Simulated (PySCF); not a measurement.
In(H)(Me)2(SH2) (C2H9InS), SMILES S.[CH3][InH][CH3] (of its parts, which are bonded in the computed structure), neutral, multiplicity 1.

Coordinates come from a PBE0-D3(BJ)/def2-SVP optimisation. The structure was generated by enumeration; whether it is a known compound was not checked. The def2 effective core potentials stand for the cores of In; spin–orbit coupling is left out.

Two levels are set side by side: TDA-PBE/def2-SVPD (PySCF) and TDA-CAM-B3LYP/def2-SVPD (PySCF). Vertical, same geometry. The lowest singlet is HOMO→LUMO 98 % with PBE and HOMO→LUMO+1 70 %, HOMO→LUMO 17 % with the other functional; states are paired by order. Differences are taken from unrounded values.

| quantity | TDA-CAM-B3LYP |
|---|---|
| lowest singlet excitation (eV) | 5.65 |
| lowest triplet excitation (TDA) (eV) | 5.38 |
| first bright state (f over 0.05) (eV) | 6.76 |
| its oscillator strength | 0.07 |

Q: What does TDA-PBE give, and how far is it from TDA-CAM-B3LYP? (Estimate from the structure and the level; the computed values follow.)

A: 
```json
[
 {"quantity": "lowest singlet excitation (eV)", "TDA-PBE": "4.52", "TDA-PBE minus TDA-CAM-B3LYP": "-1.13"},
 {"quantity": "lowest triplet excitation (TDA) (eV)", "TDA-PBE": "4.47", "TDA-PBE minus TDA-CAM-B3LYP": "-0.91"},
 {"quantity": "first bright state (f over 0.05) (eV)", "TDA-PBE": "6.02", "TDA-PBE minus TDA-CAM-B3LYP": "-0.74"},
 {"quantity": "its oscillator strength", "TDA-PBE": "0.06", "TDA-PBE minus TDA-CAM-B3LYP": "-0.02"}
]
```

Functionals without exact exchange tend to place singlet excitations lower, as here. Differences between two approximate levels are no errors against the true value.

Rough cost on one machine, each run with all the roots and properties that it gave: TDA-CAM-B3LYP against TDA-PBE about 4 times.
